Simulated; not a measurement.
Ru I, 44 electrons, occupied as [Ar] 3d10 4s2 4p5 4d7 5s1 6s1 (not the ground configuration).

Method: scalar-relativistic Kohn-Sham, PBE, spin-polarised, spherical densities, point nucleus; open shells are filled with parallel spins first (spin-orbit coupling, left out, can overturn this in heavy ions); computed with a radial shooting solver on a logarithmic mesh with Libxc functionals.

Energy parts (hartree):
total: -4529.05957
kinetic: 4683.56831
electron-nucleus: -10911.54938
Hartree: 1832.01956
exchange-correlation: -133.09806

Orbitals (lengths in bohr, moments of r in powers of bohr; r(90%) holds 90 % of the orbital's charge):
orbital  occ.  eigenvalue (hartree)  r(90%)
1s up       1             -806.6057  0.0599
1s down     1             -806.5976  0.0599
2s up       1             -116.3003   0.225
2s down     1             -116.2788   0.225
2p up       3             -104.2009   0.207
2p down     3             -104.1808   0.207
3s up       1             -20.79072   0.594
3s down     1             -20.77349   0.594
3p up       3             -16.81481   0.608
3p down     3             -16.79531   0.607
3d up       5             -10.41803   0.611
3d down     5             -10.39260   0.610
4s up       1              -3.18644    1.47
4s down     1              -3.06425    1.47
4p up       3              -2.07522    1.65
4p down     2              -1.95065    1.65
4d up       5              -0.50923    2.41
4d down     2              -0.39237    2.50
5s up       1              -0.33299    4.25
5s down     0              -0.26537    4.53
6s up       1              -0.05970    11.8

The highest occupied level is 6s up at -1.624 eV. The configuration is held as typed, so some empty levels lie below it. The density falls to 0.001 e/bohr^3 at r = 4.13 bohr. Spin moment in Bohr magnetons: 6. Summed over all electrons, <r^2> = 119.1 bohr^2, which gives a Langevin (diamagnetic) susceptibility term of -94.3 x 10^-6 cm^3/mol.

The run behind this took 0.25 s of wall time on one thread (processor not recorded).
